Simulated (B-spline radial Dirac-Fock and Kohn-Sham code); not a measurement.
Photoionisation of berkelium ions at Ag Lα (2984.4 eV)

These are calculated numbers from a B-spline atomic structure program; the model is Dirac-Hartree-Slater photoionisation with all multipoles and Dirac-Fock thresholds. Cross sections in kb; a dash marks an empty subshell or a threshold above the photon energy.

```tsv
ion	configuration	total	5p3/2	5d3/2	5f7/2	6s	6p3/2
Bk	[Rn] 5f9 7s2	384.2	11.8	11.9	4.02	0.830	1.77
Bk²⁺	[Rn] 5f9	384.2	11.8	11.9	4.06	0.831	1.82
Bk³⁺	[Rn] 5f8	384.3	11.9	11.9	3.86	0.860	1.99
Bk⁵⁺	[Rn] 5f6	384.4	11.9	12.1	3.28	0.931	2.34
Bk⁷⁺	[Rn] 5f4	384.5	12.1	12.3	2.45	1.01	2.73
```
